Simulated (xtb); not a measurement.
C5H13O3Si (SMILES CCO[Si](C)([O])OCC), doublet, geometry from GFN2-xTB, atoms displaced at random by about 0.06 Å a coordinate; GFN2-xTB (xtb).

This input is right and runs as meant.

xtb was given this input:
```
$ xtb mol.xyz --gfn 2 --chrg 0 --uhf 1 --ohess --json

# file mol.xyz
22

C      2.90381762     0.31946442     0.56963552
C      1.73322746     1.19667812     0.94957685
O      0.53866831     0.33116031     0.72154017
Si    -0.04421054    -0.11482628    -0.65490703
C      0.56906087    -2.06209852    -0.24828952
O      0.63112472     0.04742110    -1.92612174
O     -1.52886343    -0.55107390    -0.39287552
C     -2.40300840    -0.13224597     0.58941565
C     -2.70794768     1.41139007     0.64917734
H      3.76941156     0.92120809     0.82282025
H      2.92187107    -0.50956567     1.15082565
H      2.87608517     0.18931612    -0.42797389
H      1.68550888     2.14775866     0.34266192
H      1.78822322     1.36077517     2.00293328
H      1.68517402    -2.23045546    -0.46914911
H      0.39303862    -2.37261907     0.71754703
H     -0.15603291    -2.75368759    -1.11872809
H     -3.52129850    -0.63391003     0.26444895
H     -2.16857845    -0.60287588     1.41876463
H     -2.78045472     1.74615290    -0.33118481
H     -3.35524966     1.69796106     1.35225548
H     -1.55218012     1.84213263     0.92801791
```

It converges to -31.32174 Eh.

Edit:
```diff
-$ xtb mol.xyz --gfn 2 --chrg 0 --uhf 1 --ohess --json
+$ xtb mol.xyz --gfn 2 --chrg 0 --uhf 1 --ohess --charge=0 --json
```

Q: What happens when this is run?

A: An option is misspelt. The program ignores the option; the run is otherwise unchanged.

Edit:
```diff
-$ xtb mol.xyz --gfn 2 --chrg 0 --uhf 1 --ohess --json
+$ xtb mol.xyz --gfn 3 --chrg 0 --uhf 1 --ohess --json
```

Q: What does the program do after this edit?

A: --gfn 3 names no method. The program accepts it and gives the same energy as the correct input, -31.32174 Eh, so here the slip does no harm.

Edit:
```diff
-$ xtb mol.xyz --gfn 2 --chrg 0 --uhf 1 --ohess --json
+$ xtb mol.xyz --gfn 2 --chrg 0 --uhf 1 --hess --json
```

Q: Predict the outcome of the edited job.

A: --hess was run on a geometry that wasn't optimised. The run ends without an error, but with the wrong result: -31.20461 Eh against -31.32174 Eh for the correct input (73.5 kcal/mol). Signs: gap 6.72 eV in place of 7.86 eV; gradient norm 0.358 Eh/bohr in place of 0.001 Eh/bohr.
